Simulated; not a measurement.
Isoelectronic series with 47 electrons, all held in the configuration [Kr] 4d10 5s1, which need not be the ground one along the series. Calculated with a radial shooting solver on a logarithmic mesh with Libxc functionals: Dirac Kohn-Sham, PBE, spin-unpolarised, spherical densities, finite nucleus; Fermi nuclear charge, rms radius of each element as measured or else 0.836 A^(1/3) + 0.57 fm. Total energies (hartree) and mean radii <r> (bohr):

ion    E (hartree)   5s1/2   4d5/2   4d3/2   4p3/2
Ag     -5317.13068   3.166   1.429   1.403   1.011
Sn3+   -6176.93531   2.122   1.086   1.073  0.8942
I6+    -7110.51294   1.699  0.9057  0.8957  0.7968
Ba9+    -8118.7996   1.439  0.7851  0.7764  0.7177
Pr12+   -9203.0777   1.257  0.6963  0.6882  0.6528
Sm15+  -10364.8280   1.119  0.6272  0.6196  0.5987
Tb18+  -11605.8621   1.010  0.5715  0.5641  0.5528
Er21+  -12928.0126  0.9207  0.5255  0.5181  0.5134
Lu24+  -14333.5571  0.8462  0.4866  0.4793  0.4793
W27+   -15825.0242  0.7827  0.4532  0.4460  0.4493
Ir30+  -17405.0864  0.7278  0.4243  0.4170  0.4229
Hg33+  -19076.8401  0.6797  0.3989  0.3916  0.3993
Bi36+  -20843.8038  0.6372  0.3765  0.3690  0.3781
Rn39+  -22709.6263  0.5992  0.3564  0.3489  0.3590
Ac42+  -24679.5166  0.5650  0.3384  0.3308  0.3416
U45+   -26757.3081  0.5340  0.3222  0.3144  0.3258

Timing: 16 timed runs behind this took 0.1 to 0.12 s of wall time each (median 0.11 s), on one thread (processor not recorded).
